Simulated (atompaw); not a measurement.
# Dy (Z = 66): PAW (atompaw) pseudisation with LDA (PW92), scalar-relativistic reference atom.

The input file (atompaw 4.2.0.5):

```
Dy 66
LDA-PW scalarrelativistic loggrid 2001 logderivrange -6 5 276
6 6 5 4 0 0
6 1 0
5 2 1
4 3 9
0 0 0
c
c
c
c
v
v
c
c
c
v
v
c
c
v
c
2
2.95 2.30 2.25 2.30
n
n
y
1.05
n
custom rrkj vanderbiltortho sinc
3 0 ultrasoft
1.40
2.95
2.50
2.95
2.35
2.35
PWSCFOUT
UPFDX 0.0125d0 UPFXMIN -7.d0 UPFZMESH 66.d0
END
```

Command:

```bash
atompaw < Dy.input > Dy.log
```

Output (summary file):

```
[... start of the log left out ...]
   Valence                  :     -571.10896693035829

 PAW parameters:
       lmax =            2
         rc =    2.9614450979939253
        irc =         1515
   rc_shape =    2.3041535169027183
    rc_vloc =    2.2577411575182906
    rc_core =    2.3041535169027183
   Vloc: Non norm-conserving form with l= 3;e=   0.0000E+00
   Projector type: RRKJ pseudization + Vanderbilt ortho.
   Sinc^2 compensation charge shape zeroed at   2.3042E+00

 Number of basis functions     6
 No.   n  nodes  l      Energy         Cp coeff         Occ
  1    5    4    0   -0.3892708E+01 -0.2665764E-01  0.2000000E+01
  2    6    5    0   -0.3240267E+00  0.1046320E+02  0.2000000E+01
  3    5    3    1   -0.2103627E+01 -0.1752039E+00  0.6000000E+01
  4    6    4    1   -0.1021011E+00  0.3399325E+02  0.0000000E+00
  5    5    2    2   -0.1819674E+00 -0.3013386E+02  0.1000000E+01
  6  999    3    2    0.1050000E+01 -0.3103168E+01  0.0000000E+00

 Eigenvalues of overlap operator (in the basis of projectors):
    1       -2.16263398E-02
    2        3.92995647E-01
    3        1.01134062E+00
    4        3.47372166E+01
    5        1.95683254E+02
    6        2.16018609E+02

The overlap operator has at least one negative eigenvalue!
It might be not positive definite...
Program is stopping.
This probably means that your projectors are too similar
or that your PAW basis is incomplete.
Advice: try to change your input parameters (f.i. : reference energies).
```

The run stopped because the overlap operator built from these waves and projectors is not positive definite.

The run took about 15 s on one core of a shared server CPU.
